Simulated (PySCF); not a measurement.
PySCF was given this input:
```python
from pyscf import gto, scf, dft

mol = gto.M(
    atom='''
Ge    0.001533   -0.009692    1.226571
I     1.015670   -1.735556   -0.385293
I    -1.016596    1.741408   -0.355278
''',
    basis='def2-sv(p)',
    ecp={'I': 'def2-sv(p)'},
    charge=0,
    spin=0,
    verbose=4,
)

mf = dft.RKS(mol)
mf.xc = 'lda,vwn'
mf = mf.density_fit(auxbasis='def2-universal-jkfit')
mf.kernel()
```

Problem. What does this run give for the Mulliken (on the basis functions themselves) charges in atom order, number of basis functions, HOMO energy, HOMO-LUMO gap, dipole moment, total energy?

Solution. 
```json
{
  "Mulliken (on the basis functions themselves) charges in atom order": "Ge1 0.23, I2 -0.12, I3 -0.12",
  "number_of_basis_functions": "84",
  "HOMO energy": "-6.45 eV",
  "HOMO-LUMO gap": "2.27 eV",
  "dipole_moment": "1.24 D",
  "total_energy": "-2668.2700 Eh"
}
```
